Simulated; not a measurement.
Geometry (Å), basis def2-TZVPD:
```xyz
2

Cs     0.00000     0.00000    -2.00479
I      0.00000     0.00000     2.08045
```

Output of a run of the program:

```
WARN dft: RAYON_NUM_THREADS=1 ignored (pool sized by the plan → 1); use --threads N
Functional definition: B2GP-PLYP
integrals: 0.06 GiB planned
825 factors; integrals over basis functions are off by at most 4.7e-4 eV
mean field: 0.42 GiB planned
mean field evaluation 1: about -8629.2223 eV, gradient 1.4e1 eV
mean field evaluation 2: about -8629.2305 eV, gradient 1.4e1 eV
mean field evaluation 4: about -8630.2318 eV, gradient 6.1e-1 eV
mean field evaluation 8: about -8630.2382 eV, gradient 3.1e-2 eV
mean field evaluation 16: about -8630.2383 eV, gradient 5.6e-5 eV
mean field evaluation 32: about -8630.2360 eV, gradient 8.0e-2 eV
mean field -8630.23828608 eV, -317.1554072278 hartree, gradient 2.7e-6 eV, S^2 0.755409; 2 other end points of the search recorded, 0 dependent functions left out
13 core orbitals not correlated, not the lowest: weight in the atoms' cores, before any rotation towards them, 0.995 or more for the frozen orbitals, at most 0.004 for the correlated occupied ones
reference -8630.23838890 eV, -317.1554110063 hartree; 4, 3 occupied and 74, 75 virtual orbitals, 825 factors
second order -3.57839895 eV of doubles, -0.00000000 eV of singles
Total energy: -8631.52661252 eV, -317.2027523512 hartree
```

Problem. Write an input that produces this run.

Solution. Several could match; the one computed here: 
Input:
```yaml
crystal:
  periodic: [false, false, false]
  atoms:
    - {symbol: Cs, position_ang: [-0.00000000, -0.00000000, -2.00479487]}
    - {symbol: I, position_ang: [0.00000000, 0.00000000, 2.08044750]}
basis:
  gaussian:
    orbitals: def2-TZVPD
hamiltonian:
  xc: {name: B2GP-PLYP}
total_charge: 1
magnetization: {spin_polarized: true, initial_magnetization: 1}
correlation: {electrons: outside_noble_gas}
```
